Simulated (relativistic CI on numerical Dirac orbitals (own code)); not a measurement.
**Electric-dipole transitions in Es LXXII**

These numbers are calculated, not measured: Dirac-Coulomb-Breit CI, orbitals from a KLI potential per configuration, model QED (radiative potential, 1s self-energy scaled to tabulated hydrogen-like ionisation energies), unscaled Slater integrals (own radial code, finite nucleus).

Configurations in the expansion (outside the closed core [Ne]): 3s2 3p6 3d10, 3s2 3p6 3d9 4s, 3s2 3p6 3d9 4p, 3s2 3p6 3d9 4d, 3s2 3p5 3d10 4s, 3s2 3p6 3d9 4f, 3s2 3p6 3d8 4s2, 3s2 3p5 3d10 4p, 3s2 3p6 3d8 4s 4p, 3s2 3p5 3d10 4d, 3s2 3p6 3d9 5s, 3s2 3p6 3d8 4s 4d, 3s2 3p6 3d8 4p2, 3s2 3p5 3d10 4f, 3s 3p6 3d10 4s, 3s2 3p5 3d9 4s2, 3s2 3p6 3d9 5p, 3s2 3p6 3d8 4p 4d, 3s2 3p6 3d9 5d, 3s2 3p5 3d9 4s 4p, 3s2 3p6 3d9 5f, 3s 3p6 3d10 4p, 3s2 3p6 3d9 5g, 3s2 3p6 3d8 4d2, 3s2 3p5 3d9 4s 4d, 3s2 3p5 3d9 4p2, 3s2 3p4 3d10 4s2, 3s 3p6 3d10 4d, 3s 3p6 3d9 4s2, 3s2 3p6 3d9 6s, 3s2 3p5 3d10 5s, 3s2 3p5 3d9 4p 4d, 3s2 3p6 3d9 6p, 3s 3p6 3d10 4f, 3s2 3p5 3d10 5p, 3s2 3p6 3d9 6d. Levels of other configurations are missing.

| λ vac (Å) | Lower | Upper | A (s⁻¹) | gf | Branching (%) |
| --- | --- | --- | --- | --- | --- |
| 2.0420 | 3s2 3p6 3d10 1S_0 [1] | 3s2 3p6 3d9 5f 1P°_1 [127] | 5.82e+14 | 1.09e+00 | 89.1 |
| 2.4877 | 3s2 3p6 3d10 1S_0 [1] | 3s2 3p5 3d10 4d 1P°_1 [69] | 4.79e+14 | 1.33e+00 | 98.6 |
| 2.6518 | 3s2 3p6 3d10 1S_0 [1] | 3s2 3p6 3d9 4f 1P°_1 [60] | 1.45e+15 | 4.60e+00 | 99.9 |
| 2.7906 | 3s2 3p6 3d10 1S_0 [1] | 3s2 3p6 3d9 4f 1P°_1 [51] | 1.07e+15 | 3.76e+00 | 99.9 |
| 6.2063 | 3s2 3p6 3d9 4d 3G_4 [17] | 3s2 3p6 3d9 5f 3H°_5 [115] | 6.63e+13 | 4.21e+00 | 92.5 |
| 6.4633 | 3s2 3p6 3d9 4d 3G_5 [25] | 3s2 3p6 3d9 5f 3H°_6 [122] | 7.17e+13 | 5.83e+00 | 99.4 |
| 7.1119 | 3s2 3p6 3d9 4f 3H°_4 [52] | 3s2 3p6 3d9 5g 3I_5 [166] | 1.23e+14 | 1.03e+01 | 96.7 |
| 7.1178 | 3s2 3p6 3d9 4f 3H°_5 [38] | 3s2 3p6 3d9 5g 3I_6 [129] | 1.23e+14 | 1.22e+01 | 96.5 |
| 7.1404 | 3s2 3p6 3d9 4f 3G°_4 [41] | 3s2 3p6 3d9 5g 3H_5 [132] | 1.04e+14 | 8.76e+00 | 81.9 |
| 7.2029 | 3s2 3p6 3d9 4f 3H°_6 [43] | 3s2 3p6 3d9 5g 3I_7 [134] | 1.25e+14 | 1.46e+01 | 99.8 |
| 7.2146 | 3s2 3p6 3d9 4f 3H°_5 [59] | 3s2 3p6 3d9 5g 3I_6 [171] | 1.25e+14 | 1.27e+01 | 99.7 |
| 7.2283 | 3s2 3p6 3d9 4f 3F°_4 [47] | 3s2 3p6 3d9 5g 3G_5 [139] | 1.03e+14 | 8.91e+00 | 82.3 |
| 7.2335 | 3s2 3p6 3d9 4f 3G°_4 [62] | 3s2 3p6 3d9 5g 3H_5 [174] | 1.16e+14 | 1.00e+01 | 92.6 |
| 7.2385 | 3s2 3p6 3d9 4f 3G°_5 [49] | 3s2 3p6 3d9 5g 3H_6 [138] | 1.12e+14 | 1.15e+01 | 89.9 |
| 17.205 | 3s2 3p6 3d9 4p 3F°_2 [8] | 3s2 3p6 3d9 4d 3G_3 [32] | 8.17e+12 | 2.54e+00 | 99.3 |
| 17.225 | 3s2 3p6 3d9 4p 3F°_3 [5] | 3s2 3p6 3d9 4d 3G_4 [17] | 8.11e+12 | 3.25e+00 | 99.3 |
| 18.704 | 3s2 3p6 3d9 4s 3D_3 [2] | 3s2 3p6 3d9 4p 3D°_3 [13] | 3.80e+12 | 1.40e+00 | 56.4 |
| 18.919 | 3s2 3p6 3d9 4s 3D_2 [7] | 3s2 3p6 3d9 4p 3F°_3 [21] | 6.58e+12 | 2.47e+00 | 100.0 |
| 18.931 | 3s2 3p6 3d9 4s 3D_3 [2] | 3s2 3p6 3d9 4p 3F°_4 [10] | 6.54e+12 | 3.16e+00 | 100.0 |
| 37.873 | 3s2 3p6 3d9 4p 3F°_4 [10] | 3s2 3p6 3d9 4d 3G_5 [25] | 1.01e+12 | 2.39e+00 | 99.6 |

Terms are leading LS components. Brackets give the number of a level in order of energy, since labels repeat. The list gives strong lines, with weight on those to low levels, without lines whose two gauges differ by over a factor of 2.5, among the lowest 400 of 2285 levels, so that lines to higher ones, which can be the strongest, are missing. Levels whose partners in the same complex of configurations lie outside the list can be far off, and so can their lines. Rates are taken at the computed energies, electric ones in the length gauge.

At this charge energies of transitions that change n are usually good to better than 1 %, and those within a shell (Δn = 0) to a few per cent.

LS names give the leading component of a level, which can be under half, so a name can repeat, a term be missing and a line seem to break the LS rules.

The calculation behind this took 3.1 s on one thread (processor not recorded).
